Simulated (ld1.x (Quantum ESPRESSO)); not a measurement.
**Building the TM semilocal potential for Es (Z = 99) (PBE, scalar-relativistic).**

The input file (ld1.x (Quantum ESPRESSO) 7.5):

```
&input
   title='Es', zed=99., rel=1, dft='PBE', iswitch=3,
   config='[Rn] 5f11 6d0.5 7s1.5 7p0',
   nld=4, rlderiv=4.40, eminld=-4.0, emaxld=5.0, deld=0.02
 /
 &inputp
   pseudotype=1, tm=.true., lloc=0,
   nlcc=.true., new_core_ps=.true., rcore=0.75,
   file_pseudopw='Es.pp', file_wfcaegen='ae.wfc', file_wfcncgen='nc.wfc'
 /
4
6P  2  1   6.00   0.00  2.65  2.65  0.0
6D  3  2   0.50   0.00  4.05  4.05  0.0
5F  4  3  11.00   0.00  1.05  1.05  0.0
7S  1  0   1.50   0.00  2.50  2.50  0.0
 &test
   configts(1)='5f11 6p6 6d0.5 7s1.5 7p0'
 /
```

Command:

```bash
ld1.x < Es.in > Es.out
```

The program printed (shortened: banner, matrices, multipoles, cross overlaps and the repeated all-electron block are left out):

```
Program LD1 v.7.5
     --------------------------- All-electron run ----------------------------

     Es
     scalar relativistic calculation

     atomic number is 99.00
     dft =PBE   lsd =0 sic =0 latt =0  beta=0.20 tr2=1.0E-14
     Exchange-correlation= PBE
                           (   1   4   3   4   0   0   0)
     mesh =1297 r(mesh) =  99.97100 a.u. xmin = -7.00 dx = 0.01250
     1 Ry =  13.60569312 eV, c = 137.03599908

     n l     nl                  e(Ry)          e(Ha)          e(eV)
     1 0     1S 1( 2.00)    -10243.9436     -5121.9718   -139375.9532
     2 0     2S 1( 2.00)     -1971.1822      -985.5911    -26819.3006
     2 1     2P 1( 6.00)     -1587.6331      -793.8166    -21600.8491
     3 0     3S 1( 2.00)      -509.0113      -254.5057     -6925.4521
     3 1     3P 1( 6.00)      -404.4695      -202.2347     -5503.0875
     4 0     4S 1( 2.00)      -135.0126       -67.5063     -1836.9406
     4 1     4P 1( 6.00)      -101.0210       -50.5105     -1374.4608
     3 2     3D 1(10.00)      -324.7254      -162.3627     -4418.1139
     5 0     5S 1( 2.00)       -30.8443       -15.4221      -419.6578
     5 1     5P 1( 6.00)       -20.0000       -10.0000      -272.1137
     4 2     4D 1(10.00)       -70.6461       -35.3231      -961.1895
     6 0     6S 1( 2.00)        -4.2729        -2.1365       -58.1362
     5 2     5D 1(10.00)        -9.6628        -4.8314      -131.4686
     4 3     4F 1(14.00)       -39.7310       -19.8655      -540.5679
     6 1     6P 1( 6.00)        -1.8021        -0.9011       -24.5193
     5 3     5F 1(11.00)        -0.3320        -0.1660        -4.5175
     6 2     6D 1( 0.50)        -0.0507        -0.0254        -0.6905
     7 0     7S 1( 1.50)        -0.2989        -0.1495        -4.0671
     7 1     7P 1( 0.00)        -0.0701        -0.0350        -0.9534

     final scf error:  1.3E-15 reached in  34 iterations

     Etot =  -67661.925770 Ry,  -33830.962885 Ha, -920587.398137 eV

     Ekin =   82665.188253 Ry,   41332.594126 Ha, 1124717.183320 eV
     Encl = -174153.513605 Ry,  -87076.756802 Ha,-2369479.262396 eV
     Eh   =   24907.486417 Ry,   12453.743208 Ha,  338883.616649 eV
     Exc  =   -1081.086835 Ry,    -540.543417 Ha,  -14708.935711 eV

     normalization and overlap integrals

     s(1S/1S) =  1.000000  <r> =   0.0122  <r2> =    0.0002  r(max) =   0.0070
     s(2S/2S) =  1.000000  <r> =   0.0510  <r2> =    0.0031  r(max) =   0.0431
     s(2P/2P) =  1.000000  <r> =   0.0487  <r2> =    0.0029  r(max) =   0.0375
     s(3S/3S) =  1.000000  <r> =   0.1320  <r2> =    0.0200  r(max) =   0.1215
     s(3P/3P) =  1.000000  <r> =   0.1382  <r2> =    0.0222  r(max) =   0.1262
     s(4S/4S) =  1.000000  <r> =   0.2837  <r2> =    0.0908  r(max) =   0.2705
     s(4P/4P) =  1.000000  <r> =   0.3093  <r2> =    0.1086  r(max) =   0.2952
     s(3D/3D) =  1.000000  <r> =   0.1262  <r2> =    0.0186  r(max) =   0.1046
     s(5S/5S) =  1.000000  <r> =   0.5772  <r2> =    0.3723  r(max) =   0.5515
     s(5P/5P) =  1.000000  <r> =   0.6550  <r2> =    0.4814  r(max) =   0.6172
     s(4D/4D) =  1.000000  <r> =   0.3197  <r2> =    0.1175  r(max) =   0.2952
     s(6S/6S) =  1.000000  <r> =   1.2756  <r2> =    1.8206  r(max) =   1.1675
     s(5D/5D) =  1.000000  <r> =   0.7578  <r2> =    0.6522  r(max) =   0.6907
     s(4F/4F) =  1.000000  <r> =   0.3100  <r2> =    0.1117  r(max) =   0.2541
     s(6P/6P) =  1.000000  <r> =   1.6357  <r2> =    3.0292  r(max) =   1.4260
     s(5F/5F) =  1.000000  <r> =   1.1624  <r2> =    1.7115  r(max) =   0.8436
     s(6D/6D) =  1.000000  <r> =   4.2613  <r2> =   24.1345  r(max) =   2.4409
     s(7S/7S) =  1.000000  <r> =   3.9065  <r2> =   17.4413  r(max) =   3.2540
     s(7P/7P) =  1.000000  <r> =   6.5705  <r2> =   50.4894  r(max) =   5.1675

     ------------------------ End of All-electron run ------------------------

     --------------------- Generating NC pseudopotential ---------------------

      Generating local pot.: lloc=0, matching radius rcloc =   2.5000

      Computing core charge for nlcc:

       r > 0.75 : true rho core
      Core charge pseudized with two Bessel functions
      Integrated core pseudo-charge :  31.97

      Wfc   6P  rcut= 2.664  Using Troullier-Martins method

      Wfc   6D  rcut= 4.075  Using Troullier-Martins method

      Wfc   5F  rcut= 1.056  Using Troullier-Martins method

     ------------------- End of pseudopotential generation -------------------

     Computing logarithmic derivative in   4.42004

       Warning: n=3, l=1 expected 1 nodes, found 0
       Setting wfc to zero for this iteration
       (This warning will only be printed once per wavefunction)

     Computing logarithmic derivative in   4.42004
     Computing the partial wave expansion
       no projector for channel:   0
     R is outside the sphere for l=    1 j= 0.00
     R is outside the sphere for l=    2 j= 0.00
     R is outside the sphere for l=    3 j= 0.00

     ---------------------- Testing the pseudopotential ----------------------

     Es
     scalar relativistic calculation

     atomic number is 99.00   valence charge is 19.00
     dft =PBE   lsd =0 sic =0 latt =0  beta=0.20 tr2=1.0E-14
     mesh =1297 r(mesh) =  99.97100 xmin = -7.00 dx = 0.01250

     n l     nl             e AE (Ry)        e PS (Ry)    De AE-PS (Ry)
     4 3     5F   1(11.00)       -0.33203       -0.33188       -0.00015
     2 1     6P   1( 6.00)       -1.80214       -1.80214       -0.00000
     3 2     6D   1( 0.50)       -0.05075       -0.05077        0.00002
     1 0     7S   1( 1.50)       -0.29893       -0.29893       -0.00000
     3 1     7P   1( 0.00)       -0.07008       -0.07008        0.00000

     eps = 9.0E-15  iter = 13

     Etot =  -67661.925770 Ry,  -33830.962885 Ha, -920587.398137 eV
     Etotps =  -338.923264 Ry,    -169.461632 Ha,   -4611.285927 eV

     Ekin =     207.287531 Ry,     103.643765 Ha,    2820.290529 eV
     Encl =    -400.164563 Ry,    -200.082282 Ha,   -5444.516246 eV
     Ehrt =     219.654190 Ry,     109.827095 Ha,    2988.547505 eV
     Ecxc =    -145.337243 Ry,     -72.668622 Ha,   -1977.413928 eV
     (Ecc =    -108.329913 Ry,     -54.164956 Ha,   -1473.903552 eV)
     Epseu=    -220.363179 Ry,    -110.181589 Ha,   -2998.193788 eV

     ---------------------- End of pseudopotential test ----------------------
```

Generation and configuration tests took about 5.2 s on one core of a shared server CPU.

Transferability test of the new file with ld1.x, input:

```
&input
   title='Es', zed=99., rel=1, dft='PBE', iswitch=2,
   config='[Rn] 5f11 6d0.5 7s1.5 7p0'
 /
 &test
   file_pseudo='Es.pp', nconf=8,
   configts(1)='5f11 6p6 6d0.5 7s1.5 7p0',
   configts(2)='5f11 6p6 6d0 7s2 7p0',
   configts(3)='5f11 6p6 6d0 7s1 7p0',
   configts(4)='5f11 6p6 6d0 7s0 7p0',
   configts(5)='5f10 6p6 6d0 7s2 7p0',
   configts(6)='5f11 6p5 6d0 7s2 7p0',
   configts(7)='5f10 6p6 6d0 7s0 7p0',
   configts(8)='5f9 6p6 6d0 7s0 7p0'
 /
```

```bash
ld1.x < Es.test.in > Es.test.out
```

Pseudopotential blocks of its output, shortened (energy terms left out; the distinct warnings before each block abridged to one line each):

```
     Warning: n=3, l=1 expected 1 nodes, found 0
     ---------------------- Testing the pseudopotential ----------------------

     n l     nl             e AE (Ry)        e PS (Ry)    De AE-PS (Ry)
     4 3     5F   1(11.00)       -0.33203       -0.33188       -0.00015
     2 1     6P   1( 6.00)       -1.80214       -1.80214        0.00000
     3 2     6D   1( 0.50)       -0.05075       -0.05077        0.00002
     1 0     7S   1( 1.50)       -0.29893       -0.29893       -0.00000
     3 1     7P   1( 0.00)       -0.07008       -0.07008        0.00000

     eps = 7.7E-15  iter = 26

     Etot =  -67661.925770 Ry,  -33830.962885 Ha, -920587.398137 eV
     Etotps =  -338.923268 Ry,    -169.461634 Ha,   -4611.285971 eV

     ---------------------- End of pseudopotential test ----------------------

          ---------------------- Testing the pseudopotential ----------------------

     n l     nl             e AE (Ry)        e PS (Ry)    De AE-PS (Ry)
     4 3     5F   1(11.00)       -0.33286       -0.33212       -0.00074
     2 1     6P   1( 6.00)       -1.80269       -1.80203       -0.00066
     3 2     6D   1( 0.00)       -0.04597       -0.04560       -0.00037
     1 0     7S   1( 2.00)       -0.29459       -0.29434       -0.00025
     3 1     7P   1( 0.00)       -0.06251       -0.06251        0.00000

     eps = 7.0E-15  iter = 23

     Etot =  -67662.049794 Ry,  -33831.024897 Ha, -920589.085574 eV
     Etotps =  -339.047467 Ry,    -169.523733 Ha,   -4612.975788 eV
     dEtot_ae =      -0.124024 Ry
     dEtot_ps =      -0.124199 Ry,   Delta E=       0.000175 Ry

     ---------------------- End of pseudopotential test ----------------------

          ---------------------- Testing the pseudopotential ----------------------

     n l     nl             e AE (Ry)        e PS (Ry)    De AE-PS (Ry)
     4 3     5F   1(11.00)       -0.82727       -0.82225       -0.00502  !
     2 1     6P   1( 6.00)       -2.29937       -2.29600       -0.00337
     3 2     6D   1( 0.00)       -0.46540       -0.46359       -0.00181
     1 0     7S   1( 1.00)       -0.69528       -0.69498       -0.00030
     3 1     7P   1( 0.00)       -0.37707       -0.37707        0.00000

     eps = 2.9E-15  iter = 18

     Etot =  -67661.560071 Ry,  -33830.780036 Ha, -920582.422552 eV
     Etotps =  -338.557704 Ry,    -169.278852 Ha,   -4606.312221 eV
     dEtot_ae =       0.365699 Ry
     dEtot_ps =       0.365564 Ry,   Delta E=       0.000135 Ry

     ---------------------- End of pseudopotential test ----------------------

          ---------------------- Testing the pseudopotential ----------------------

     n l     nl             e AE (Ry)        e PS (Ry)    De AE-PS (Ry)
     4 3     5F   1(11.00)       -1.39829       -1.39078       -0.00751  !
     2 1     6P   1( 6.00)       -2.87031       -2.86666       -0.00366
     3 2     6D   1( 0.00)       -0.96080       -0.95815       -0.00265
     1 0     7S   1( 0.00)       -1.14456       -1.14716        0.00261
     3 1     7P   1( 0.00)       -0.73333       -0.73333        0.00000

     eps = 5.2E-15  iter = 16

     Etot =  -67660.642797 Ry,  -33830.321398 Ha, -920569.942397 eV
     Etotps =  -337.639098 Ry,    -168.819549 Ha,   -4593.813948 eV
     dEtot_ae =       1.282973 Ry
     dEtot_ps =       1.284170 Ry,   Delta E=      -0.001197 Ry

     ---------------------- End of pseudopotential test ----------------------

          ---------------------- Testing the pseudopotential ----------------------

     n l     nl             e AE (Ry)        e PS (Ry)    De AE-PS (Ry)
     4 3     5F   1(10.00)       -1.24897       -1.22493       -0.02405  !
     2 1     6P   1( 6.00)       -2.61248       -2.59877       -0.01371  !
     3 2     6D   1( 0.00)       -0.62194       -0.60245       -0.01949  !
     1 0     7S   1( 2.00)       -0.80279       -0.79612       -0.00667  !
     3 1     7P   1( 0.00)       -0.43422       -0.43422        0.00000

     eps = 1.0E-15  iter = 17

     Etot =  -67661.270675 Ry,  -33830.635338 Ha, -920578.485122 eV
     Etotps =  -338.281194 Ry,    -169.140597 Ha,   -4602.550112 eV
     dEtot_ae =       0.655095 Ry
     dEtot_ps =       0.642074 Ry,   Delta E=       0.013021 Ry

     ---------------------- End of pseudopotential test ----------------------

          ---------------------- Testing the pseudopotential ----------------------

     n l     nl             e AE (Ry)        e PS (Ry)    De AE-PS (Ry)
     4 3     5F   1(11.00)       -1.13142       -1.12176       -0.00965  !
     2 1     6P   1( 5.00)       -2.56654       -2.55873       -0.00781  !
     3 2     6D   1( 0.00)       -0.61449       -0.60227       -0.01222  !
     1 0     7S   1( 2.00)       -0.80087       -0.79676       -0.00412
     3 1     7P   1( 0.00)       -0.43344       -0.43344        0.00000

     eps = 8.7E-16  iter = 17

     Etot =  -67659.878743 Ry,  -33829.939371 Ha, -920559.546911 eV
     Etotps =  -336.875351 Ry,    -168.437676 Ha,   -4583.422653 eV
     dEtot_ae =       2.047027 Ry
     dEtot_ps =       2.047916 Ry,   Delta E=      -0.000889 Ry

     ---------------------- End of pseudopotential test ----------------------

          ---------------------- Testing the pseudopotential ----------------------

     n l     nl             e AE (Ry)        e PS (Ry)    De AE-PS (Ry)
     4 3     5F   1(10.00)       -2.48922       -2.47501       -0.01421  !
     2 1     6P   1( 6.00)       -3.84053       -3.83874       -0.00179
     3 2     6D   1( 0.00)       -1.72349       -1.70255       -0.02094  !
     1 0     7S   1( 0.00)       -1.78315       -1.79825        0.01510  !
     3 1     7P   1( 0.00)       -1.25099       -0.37530       -0.87569  !

     eps = 8.0E-15  iter = 15

     Etot =  -67658.706262 Ry,  -33829.353131 Ha, -920543.594506 eV
     Etotps =  -335.716765 Ry,    -167.858382 Ha,   -4567.659280 eV
     dEtot_ae =       3.219508 Ry
     dEtot_ps =       3.206503 Ry,   Delta E=       0.013005 Ry

     ---------------------- End of pseudopotential test ----------------------

          ---------------------- Testing the pseudopotential ----------------------

     n l     nl             e AE (Ry)        e PS (Ry)    De AE-PS (Ry)
     4 3     5F   1( 9.00)       -3.69361       -3.67197       -0.02163  !
     2 1     6P   1( 6.00)       -4.88993       -4.89453        0.00460
     3 2     6D   1( 0.00)       -2.57713       -2.52905       -0.04807  !
     1 0     7S   1( 0.00)       -2.48697       -2.57703        0.09006  !
     3 1     7P   1( 0.00)       -1.84124       -1.03228       -0.80896  !

     eps = 6.4E-15  iter = 15

     Etot =  -67655.619643 Ry,  -33827.809821 Ha, -920501.598908 eV
     Etotps =  -332.651697 Ry,    -166.325849 Ha,   -4525.956912 eV
     dEtot_ae =       6.306127 Ry
     dEtot_ps =       6.271570 Ry,   Delta E=       0.034557 Ry

     ---------------------- End of pseudopotential test ----------------------
```
